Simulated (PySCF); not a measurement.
PySCF was given this input:
```python
from pyscf import gto, scf, dft

mol = gto.M(
    atom='''
C     1.59120474   -0.30906457   -0.07423518
C     0.14127741   -0.74696820   -0.19413812
S    -1.00497093    0.59920090    0.15218980
H     1.79862002    0.04821331    0.93193225
H     2.24903285   -1.14856825   -0.29044018
H     1.80540898    0.49349823   -0.77641106
H    -0.08762157   -1.54584703    0.51354516
H    -0.08079833   -1.09831398   -1.20342314
''',
    basis='6-31g*',
    spin=1,
    verbose=3,
)

mf = dft.UKS(mol)
mf.xc = 'pbe'
mf.kernel()
```

Question: Give the <S^2> at the level PBE/6-31G* (PySCF).

Answer: 0.752

Question: Predict the total energy from PBE/6-31G*.

Answer: -12981.4063 eV

Question: Predict the dipole moment from PBE/6-31G*.

Answer: 1.91 D

Question: What Mulliken (on the basis functions themselves) charges in atom order does PBE/6-31G* give?

Answer: C1 -0.47, C2 -0.48, S3 0.00, H4 0.18, H5 0.16, H6 0.18, H7 0.21, H8 0.21

Question: Predict the number of basis functions from PBE/6-31G*.

Answer: 56

Question: What HOMO energy does PBE/6-31G* give?

Answer: -5.12 eV

These values belong to the state on which the SCF converged, which isn't shown to be the lowest.
